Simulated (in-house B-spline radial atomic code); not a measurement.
Ionisation energies along the 91-electron series, configuration [Rn] 5f5, as differences of self-consistent energies. Dirac energy differences include first-order Breit, QED and recoil terms. NIST's values go from ground level to ground level; the uncertainty of those that are theory runs from under 0.1 % in few-electron ions to several per cent in heavy many-electron ones. Computed with an all-electron radial atomic-structure program (B-spline basis): Dirac-Hartree-Fock, average of the configuration, finite nuclei.

For ions that NIST doesn't list, the configuration is carried over from the isoelectronic series.

| ion | configuration after | ionisation energy (eV) | IE/(q+1)² (eV) | Breit and QED recoil part (eV) | tabulated value (eV) | tabulated kind | computed minus tabulated (eV) |
| --- | --- | --- | --- | --- | --- | --- | --- |
| Np2+ | [Rn] 5f4 | 17.3 | 1.9196 | 0.10437 | 19.7 | semi-empirical | -2.4 |
| Pu3+ | [Rn] 5f4 | 32.5 | 2.031 | 0.1337 | 35 | semi-empirical | -2.5 |
| Am4+ | [Rn] 5f4 | 49.7 | 1.9899 | 0.1553 | 50 | tabulated theory | -0.3 |
| Cm5+ | [Rn] 5f4 | 68.7 | 1.9097 | 0.17286 | 69.1 | tabulated theory | -0.4 |
| Bk6+ | [Rn] 5f4 | 89.4 | 1.8236 | 0.18784 | 90 | tabulated theory | -0.6 |
| Cf7+ | [Rn] 5f4 | 111.5 | 1.7416 | 0.2009 | 112.9 | tabulated theory | -1.4 |
| Es8+ | [Rn] 5f4 | 135.0 | 1.6667 | 0.21243 | 137 | tabulated theory | -2.0 |
| Fm9+ | [Rn] 5f4 | 159.9 | 1.5993 | 0.22264 | 162 | tabulated theory | -2.1 |
| Md10+ | [Rn] 5f4 | 186.2 | 1.5388 | 0.23168 | 187 | tabulated theory | -0.8 |
| Rf13+ | [Rn] 5f4 | 272.7 | 1.3915 | 0.2524 | 275 | tabulated theory | -2.3 |
| Db14+ | [Rn] 5f4 | 304.1 | 1.3515 | 0.2573 | 307 | tabulated theory | -2.9 |
| Sg15+ | [Rn] 5f4 | 336.7 | 1.3151 | 0.26123 | 339 | tabulated theory | -2.3 |
| Bh16+ | [Rn] 5f4 | 370.5 | 1.2819 | 0.26418 | 374 | tabulated theory | -3.5 |
| Hs17+ | [Rn] 5f4 | 405.4 | 1.2514 | 0.26617 | 409 | tabulated theory | -3.6 |
| Mt18+ | [Rn] 5f4 | 441.6 | 1.2233 | 0.26713 | 445 | tabulated theory | -3.4 |

Where a p, d or f electron is removed, the computed value is a mean over both j, so part of the spin-orbit splitting enters the gap to the tabulated one, beside averaging over terms, missing correlation and the tabulated value's own uncertainty.

Run times: 30 timed runs behind this took 0.7 to 2.6 s of wall time each (median 1.7 s), on one thread (processor not recorded).
